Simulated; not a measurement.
Problem. Predict a relaxed structure of trans-[CrF2(en)2]+ (C₄H₁₆CrF₂N₄⁺), charge 1, quartet, at PBE-D4/def2-SVP.

Solution. 
```xyz
27

C     0.743   -2.176   -1.795
C    -0.479   -2.683   -1.040
C    -0.165    2.044    2.074
C    -0.096    2.814    0.762
Cr   -0.001    0.000    0.000
F    -1.622    0.371   -0.785
F     1.621   -0.370    0.784
N     0.663   -0.696   -1.868
N    -0.518   -2.016    0.285
N    -0.789    0.725    1.807
N     0.642    1.988   -0.225
H    -0.079   -0.397   -2.522
H     1.556   -0.301   -2.193
H     0.810   -2.646   -2.798
H     1.669   -2.427   -1.237
H    -1.407   -2.398   -1.578
H    -0.459   -3.790   -0.956
H     0.226   -2.377    0.903
H    -1.425   -2.176    0.745
H    -1.799    0.825    1.615
H    -0.676    0.100    2.617
H    -0.716    2.625    2.844
H     0.857    1.851    2.459
H    -1.117    2.973    0.357
H     0.370    3.810    0.913
H     1.649    1.950    0.004
H     0.542    2.378   -1.172
```
Point group D2 (tolerance 0.1 Å). The metal has 6 neighbours: F 1.84 Å, F 1.84 Å, N 2.10 Å, N 2.10 Å, N 2.10 Å, N 2.10 Å. This is one stationary point.

Cost: the PBE-D4/def2-SVP relaxation behind this (27 atoms in its input) took 18 s of wall time on one NVIDIA H100 GPU, with 2 threads of AMD EPYC 7R13. The host and GPU were shared, and the program was a development build.
